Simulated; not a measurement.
One start relaxed at several levels (unnamed code in def2-TZVP; correlated levels with the program's default frozen cores; the program runs unrestricted): Li(Me), multiplicity 3.

```xyz
5

Li    -1.2653    -0.7411    -1.0636
C      0.1000     0.0238     0.0568
H      0.6596    -0.6624     0.6548
H     -0.3205     0.7462     0.8217
H      0.8263     0.6334    -0.4697
```
Charge 0, spin multiplicity 3.

CCSD(T) started from a stationary point reached with PBE0/def2-TZVP. Bonds are judged by distance (1.2 times the sum of covalent radii, 1.32 for bridging hydrogen, 1.5 where pieces are held stiffly; atoms across a flat four-ring of two O, N, S or halogen bridges, and doubly bridged s-block atoms, are not joined).

The multiplicity alone is fixed; the levels may sit in different spatial states.

| level | first stationary point | lowering from it (kcal/mol) | final structure | point group | C–H bonds (Å) | lowest mode (cm⁻¹) | rough cost (core-s, shared machine) |
|---|---|---|---|---|---|---|---|
| PBE | no bound minimum reached, the pieces drift apart (imaginary modes left, in cm⁻¹: 18i; the symmetry of the start may hold them in an orientation that does not bind) | 0.0 | separated CH3 + Li (closest contact Li···C 5.3 Å), [CH3].[Li] | Cs | 1.087 | - | 20 |
| r2SCAN | no bound minimum reached, the pieces drift apart (imaginary modes left, in cm⁻¹: 24i, 13i; the symmetry of the start may hold them in an orientation that does not bind) | 0.0 | separated CH3 + Li (closest contact Li···C 5.0 Å), [CH3].[Li] | C3v | 1.080 | - | 40 |
| B3LYP (VWN5) | no bound minimum reached, the pieces drift apart | 0.0 | separated CH3 + Li (closest contact Li···H 7.1 Å), [CH3].[Li] | C1 | 1.079 | - | 40 |
| PBE0 | very flat minimum (lowest mode 8 cm⁻¹; its symmetry is not resolved) | 0.0 | separated CH3 + Li (closest contact Li···C 5.7 Å), [CH3].[Li] | C3v | 1.080 | 8 | 30 |
| CCSD(T) | very flat minimum (lowest mode 6 cm⁻¹; its symmetry is not resolved) | 0.0 | separated CH3 + Li (closest contact Li···C 5.7 Å), [CH3].[Li] | C3v | 1.081 | 6 | 200 (from a pre-relaxed start) |

Which piece holds the spin is not read from the run. Distances between the pieces and their soft modes are only loosely converged.
PBE: At this level the state lies 46.6 kcal/mol above the end found at multiplicity 1.
PBE, B3LYP (VWN5), PBE0: At the end point <S²> = 2.00.
r2SCAN: At this level the state lies 42.6 kcal/mol above the end found at multiplicity 1.
r2SCAN: At the end point <S²> = 2.01.
B3LYP (VWN5): At this level the state lies 45.2 kcal/mol above the end found at multiplicity 1.
PBE0: At this level the state lies 43.8 kcal/mol above the end found at multiplicity 1.
CCSD(T): At this level the state lies 44.7 kcal/mol above the end found at multiplicity 1.
CCSD(T): At the end point <S²> of the reference = 2.01.
CCSD(T): Frozen core orbitals: 1, fewer than the noble-gas cores hold.
